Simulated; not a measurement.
## Nudged elastic band run: C$_{2}$H$_{8}$AlNO

The input (input.yaml):

```yaml
crystal:
  periodic: [false, false, false]
  atoms:
    - { symbol: "N", position_ang: [-0.654997, 2.181448, 0.68355] }
    - { symbol: C, position_ang: [-1.128431, 0.799781, 0.426384] }
    - { symbol: Al, position_ang: [0.427796, -0.431925, 0.440692] }
    - { symbol: C, position_ang: [0.538883, -1.9897, -0.7552] }
    - { symbol: O, position_ang: [1.154443, -0.733312, -1.414953] }
    - { symbol: H, position_ang: [-1.441236, 2.840514, 0.681256] }
    - { symbol: H, position_ang: [-0.239748, 2.244042, 1.617531] }
    - { symbol: H, position_ang: [-1.960266, 0.462344, 1.083091] }
    - { symbol: H, position_ang: [-1.534772, 0.764066, -0.600829] }
    - { symbol: H, position_ang: [1.667459, -0.225883, 1.440288] }
    - { symbol: H, position_ang: [1.316158, -2.755739, -0.646297] }
    - { symbol: H, position_ang: [-0.243608, -2.336962, -1.438845] }
    - { symbol: H, position_ang: [2.11872, -0.853374, -1.501768] }
basis:
  gaussian: { orbitals: def2-mTZVP }
hamiltonian:
  xc: pbe
neb:
  order_check: false
  images: 5
  f_tol: 0.03
  max_iterations: 60
  final_atoms:
    - { symbol: "N", position_ang: [-0.89244619, 2.14523426, 0.68761471] }
    - { symbol: C, position_ang: [-1.29369091, 0.70690905, 0.58812927] }
    - { symbol: Al, position_ang: [0.26995103, -0.52927565, 0.54424964] }
    - { symbol: C, position_ang: [0.57008488, -1.90636484, -0.83231232] }
    - { symbol: O, position_ang: [1.08087475, -0.53301576, -1.32526346] }
    - { symbol: H, position_ang: [-0.29731409, 2.39446807, -0.1095341] }
    - { symbol: H, position_ang: [-0.30835662, 2.28504097, 1.5191683] }
    - { symbol: H, position_ang: [-1.98549546, 0.50056343, 1.42189757] }
    - { symbol: H, position_ang: [-1.91820533, 0.5985873, -0.31496168] }
    - { symbol: H, position_ang: [1.49609487, -0.29576479, 1.56012481] }
    - { symbol: H, position_ang: [1.41052619, -2.61043149, -0.79505147] }
    - { symbol: H, position_ang: [-0.1675468, -2.23472181, -1.57295978] }
    - { symbol: H, position_ang: [2.05592468, -0.55592874, -1.35620149] }
  initial_path:
    images:
      - { positions_ang: [[-0.654997, 2.181448, 0.68355], [-1.128431, 0.799781, 0.426384], [0.427796, -0.431925, 0.440692], [0.538883, -1.9897, -0.7552], [1.154443, -0.733312, -1.414953], [-1.441236, 2.840514, 0.681256], [-0.239748, 2.244042, 1.617531], [-1.960266, 0.462344, 1.083091], [-1.534772, 0.764066, -0.600829], [1.667459, -0.225883, 1.440288], [1.316158, -2.755739, -0.646297], [-0.243608, -2.336962, -1.438845], [2.11872, -0.853374, -1.501768]] }
      - { positions_ang: [[-0.77051221, 2.12936304, 0.86186715], [-1.15629393, 0.82492594, 0.41175578], [0.45254461, -0.31480743, 0.36295264], [0.60107714, -1.9059609, -0.79426428], [1.28821573, -1.01830903, -1.59146436], [-1.45942387, 2.86784339, 0.70977899], [-0.3103037, 2.10927253, 1.76598974], [-1.9494479, 0.3798924, 0.99620643], [-1.53391474, 0.9045187, -0.59858764], [1.72318353, 0.01103992, 1.28772997], [1.19293443, -2.70599048, -0.49871658], [-0.27452539, -2.2100269, -1.38139348], [2.21686729, -1.10646119, -1.51695435]] }
      - { positions_ang: [[-0.88602743, 2.07727809, 1.04018431], [-1.18415686, 0.85007088, 0.39712756], [0.47729321, -0.19768986, 0.28521327], [0.66327127, -1.82222181, -0.83332857], [1.42198847, -1.30330605, -1.76797572], [-1.47761173, 2.89517278, 0.73830198], [-0.38085939, 1.97450306, 1.91444847], [-1.93862979, 0.29744081, 0.90932186], [-1.53305748, 1.0449714, -0.59634628], [1.77890807, 0.24796283, 1.13517193], [1.06971086, -2.65624196, -0.35113616], [-0.30544278, -2.0830918, -1.32394196], [2.31501458, -1.35954838, -1.5321407]] }
      - { positions_ang: [[-1.00154264, 2.02519313, 1.21850146], [-1.21201978, 0.87521582, 0.38249934], [0.50204182, -0.08057228, 0.20747391], [0.72546541, -1.73848271, -0.87239285], [1.5557612, -1.58830308, -1.94448708], [-1.4957996, 2.92250216, 0.76682497], [-0.45141509, 1.8397336, 2.06290721], [-1.92781169, 0.21498921, 0.8224373], [-1.53220022, 1.1854241, -0.59410492], [1.8346326, 0.48488575, 0.9826139], [0.94648729, -2.60649344, -0.20355574], [-0.33636016, -1.95615669, -1.26649043], [2.41316186, -1.61263558, -1.54732705]] }
      - { positions_ang: [[-0.96517716, 2.06520684, 1.04153921], [-1.23924349, 0.81911357, 0.45104265], [0.42467822, -0.23014007, 0.31973249], [0.6736719, -1.79444342, -0.85903267], [1.39746572, -1.23654064, -1.7380792], [-1.09630443, 2.7464908, 0.47470528], [-0.40372893, 1.98816939, 1.8816609], [-1.94703961, 0.31018062, 1.02225739], [-1.66086859, 0.98981183, -0.50105717], [1.72178669, 0.22466891, 1.17511753], [1.10116692, -2.60780612, -0.40072099], [-0.28008904, -2.04901173, -1.36864688], [2.2940828, -1.26039997, -1.48361853]] }
      - { positions_ang: [[-0.92881168, 2.10522055, 0.86457696], [-1.2664672, 0.76301131, 0.51958596], [0.34731462, -0.37970786, 0.43199106], [0.62187839, -1.85040413, -0.8456725], [1.23917024, -0.8847782, -1.53167133], [-0.69680926, 2.57047944, 0.18258559], [-0.35604277, 2.13660518, 1.7004146], [-1.96626754, 0.40537202, 1.22207748], [-1.78953696, 0.79419956, -0.40800942], [1.60894078, -0.03554794, 1.36762117], [1.25584656, -2.60911881, -0.59788623], [-0.22381792, -2.14186677, -1.47080333], [2.17500374, -0.90816436, -1.41991001]] }
      - { positions_ang: [[-0.89244619, 2.14523426, 0.68761471], [-1.29369091, 0.70690905, 0.58812927], [0.26995103, -0.52927565, 0.54424964], [0.57008488, -1.90636484, -0.83231232], [1.08087475, -0.53301576, -1.32526346], [-0.29731409, 2.39446807, -0.1095341], [-0.30835662, 2.28504097, 1.5191683], [-1.98549546, 0.50056343, 1.42189757], [-1.91820533, 0.5985873, -0.31496168], [1.49609487, -0.29576479, 1.56012481], [1.41052619, -2.61043149, -0.79505147], [-0.1675468, -2.23472181, -1.57295978], [2.05592468, -0.55592874, -1.35620149]] }
```

Run as:

```bash
$ dft run input.yaml --threads 2 --pin off --max-ram 3072MiB --backend cpu --events-out ev --progress --plain --runs-dir out
```

Output, in part (warnings, iteration lines, the closing report on the highest movable image, with atoms numbered from 0):

```
NEB end point (image 0): max|allowed force component| = 1.381e-2 eV/Å (the criterion of neb.relax_end_points is 1.000e-2)
NEB end point (image 6): max|allowed force component| = 4.671e-3 eV/Å (the criterion of neb.relax_end_points is 1.000e-2)
NEB iter   1: max|band force component| = 1.002e1 eV/Å  barrier→ = 2.3298 eV  barrier← = 2.2776 eV  Δτ_max = 0.2000 Å  (210 SCF iters)
NEB iter   2: max|band force component| = 2.362e0 eV/Å  barrier→ = 0.7350 eV  barrier← = 0.6829 eV  Δτ_max = 0.2000 Å  (164 SCF iters)
NEB iter   3: max|band force component| = 1.760e0 eV/Å  barrier→ = 0.4573 eV  barrier← = 0.4051 eV  Δτ_max = 0.2000 Å  (155 SCF iters)
NEB iter   4: max|band force component| = 1.214e0 eV/Å  barrier→ = 0.3785 eV  barrier← = 0.3263 eV  Δτ_max = 0.2000 Å  (165 SCF iters)
NEB iter   5: max|band force component| = 4.031e-1 eV/Å  barrier→ = 0.3272 eV  barrier← = 0.2750 eV  CI = image 2  Δτ_max = 0.2000 Å  (148 SCF iters)
NEB iter   6: max|band force component| = 6.439e-1 eV/Å  barrier→ = 0.4926 eV  barrier← = 0.4404 eV  CI = image 2  Δτ_max = 0.0995 Å  (169 SCF iters)
NEB iter   7: max|band force component| = 6.283e-1 eV/Å  barrier→ = 0.4281 eV  barrier← = 0.3759 eV  CI = image 2  Δτ_max = 0.1000 Å  (153 SCF iters)
NEB iter   8: max|band force component| = 4.037e-1 eV/Å  barrier→ = 0.3868 eV  barrier← = 0.3346 eV  CI = image 2  Δτ_max = 0.1997 Å  (157 SCF iters)
NEB iter   9: max|band force component| = 3.273e-1 eV/Å  barrier→ = 0.2978 eV  barrier← = 0.2456 eV  CI = image 2  Δτ_max = 0.1989 Å  (157 SCF iters)
NEB iter  10: max|band force component| = 4.412e-1 eV/Å  barrier→ = 0.2482 eV  barrier← = 0.1960 eV  CI = image 2  Δτ_max = 0.0540 Å  (155 SCF iters)
NEB iter  11: max|band force component| = 2.949e-1 eV/Å  barrier→ = 0.2270 eV  barrier← = 0.1748 eV  CI = image 2  Δτ_max = 0.0999 Å  (159 SCF iters)
NEB iter  12: max|band force component| = 2.013e-1 eV/Å  barrier→ = 0.2141 eV  barrier← = 0.1619 eV  CI = image 2  Δτ_max = 0.0999 Å  (155 SCF iters)
NEB iter  13: max|band force component| = 1.024e-1 eV/Å  barrier→ = 0.2055 eV  barrier← = 0.1533 eV  CI = image 2  Δτ_max = 0.0980 Å  (156 SCF iters)
NEB iter  14: max|band force component| = 1.139e-1 eV/Å  barrier→ = 0.2023 eV  barrier← = 0.1501 eV  CI = image 2  Δτ_max = 0.0493 Å  (154 SCF iters)
NEB iter  15: max|band force component| = 6.125e-2 eV/Å  barrier→ = 0.2016 eV  barrier← = 0.1494 eV  CI = image 2  Δτ_max = 0.0492 Å  (155 SCF iters)
NEB iter  16: max|band force component| = 5.084e-2 eV/Å  barrier→ = 0.2012 eV  barrier← = 0.1490 eV  CI = image 2  Δτ_max = 0.0492 Å  (157 SCF iters)
NEB iter  17: max|band force component| = 2.179e-2 eV/Å  barrier→ = 0.2010 eV  barrier← = 0.1488 eV  CI = image 2  Δτ_max = 0.0000 Å  (354 SCF iters)
Total energy: -12328.36861097 eV, -453.0591899848 hartree
Atom 0 at    -0.854042     2.110844     0.958966 Å, force    -0.001898    -0.004201     0.009367 eV/Å
Atom 1 at    -1.136002     0.825478     0.364676 Å, force     0.002598     0.006763    -0.000378 eV/Å
Atom 2 at     0.419739    -0.400568     0.423960 Å, force    -0.002967     0.001520     0.000697 eV/Å
Atom 3 at     0.518747    -1.993259    -0.720353 Å, force    -0.005478    -0.008065     0.003362 eV/Å
Atom 4 at     1.174747    -0.788094    -1.428238 Å, force     0.003560     0.003432    -0.003109 eV/Å
Atom 5 at    -1.534878     2.860009     0.946244 Å, force    -0.000124    -0.002648    -0.000840 eV/Å
Atom 6 at     0.038335     2.325945     1.380048 Å, force    -0.000323     0.002283    -0.002860 eV/Å
Atom 7 at    -1.996371     0.313528     0.851596 Å, force     0.001904     0.001070    -0.001447 eV/Å
Atom 8 at    -1.421495     0.906016    -0.707602 Å, force    -0.000410    -0.001771    -0.003961 eV/Å
Atom 9 at     1.677869    -0.136211     1.388388 Å, force     0.000118    -0.000122    -0.000944 eV/Å
Atom 10 at     1.268092    -2.780777    -0.575105 Å, force     0.001920     0.000995    -0.001013 eV/Å
Atom 11 at    -0.272785    -2.343225    -1.392330 Å, force    -0.001026     0.000810     0.001917 eV/Å
Atom 12 at     2.138444    -0.934386    -1.475351 Å, force     0.002125    -0.000065    -0.000790 eV/Å
Dipole moment:     0.239220    -0.236711    -0.230532 e Å
```

The forces met the threshold. A vibrational analysis at the climbing image gives one clearly imaginary mode, 645i cm⁻¹: a first-order saddle point.

Final band (atoms are numbered from 1 in the order of the input):

```
image  path coordinate (Å)  energy (eV)  height of N1 over the plane of its neighbours (Å)
    0                 0.00        0.000                                               0.39
    1                 0.43        0.013                                               0.37
    2                 0.86        0.201                                              -0.01
    3                 1.58        0.094                                              -0.38
    4                 2.30        0.090                                              -0.40
    5                 3.02        0.055                                              -0.41
    6                 3.74        0.052                                              -0.40
```

The run took 3.1 min on 2 threads of Arm Neoverse V2 (shared host), peak memory 0.17 GiB.
